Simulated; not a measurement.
The numbers below are computed, except where a source is named.
Ionisation of the californium ion Cf+, [Rn] 5f10 7s1, to [Rn] 5f10 as the strength of local exchange is varied. Level of theory: Dirac Kohn-Sham, Slater X-alpha exchange (alpha = 2/3 is LDA exchange), no correlation, spin-unpolarised, spherical densities, finite nucleus; open shells fill j = l - 1/2 first; Fermi nuclear charge, rms radius 5.84 fm (estimated from 0.836 A^(1/3) + 0.57 fm) (a radial shooting solver on a logarithmic mesh with Libxc functionals).

\begin{tabular}{lrrrrr}
alpha & E(Cf+) (hartree) & exchange (hartree) & IE (eV) & -e of the level emptied (eV) & <r> of it (bohr) \\ \hline
0.582 & -32983.7936 & -446.2847 & 11.186 & 8.264 (7s1/2) & 3.687 \\
0.645 & -33032.1405 & -495.3657 & 11.520 & 8.594 (7s1/2) & 3.636 \\
0.667 & -33049.0413 & -512.5402 & 11.638 & 8.711 (7s1/2) & 3.619 \\
0.684 & -33062.1073 & -525.8239 & 11.730 & 8.803 (7s1/2) & 3.606 \\
0.914 & -33239.4197 & -706.6085 & 13.024 & 10.104 (7s1/2) & 3.432 \\
0.92 & -33244.0586 & -711.3511 & 13.059 & 10.140 (7s1/2) & 3.428 \\
0.963 & -33277.3239 & -745.3790 & 13.310 & 10.395 (7s1/2) & 3.397 \\
\end{tabular}

NIST Atomic Spectra Database: 12.0 +/- 0.4 eV (semi-empirical). The Delta-SCF value meets it near alpha = 0.73. Spin polarisation and multiplet splitting are left out, so open shells lie too high by an amount that depends on their filling.

Beside tabulated values, note that spin-unpolarised runs miss the spin-polarisation part of the exchange energy of open shells.

Timing: 14 timed runs behind this took 0.24 to 0.27 s of wall time each (median 0.26 s), on one thread (processor not recorded).
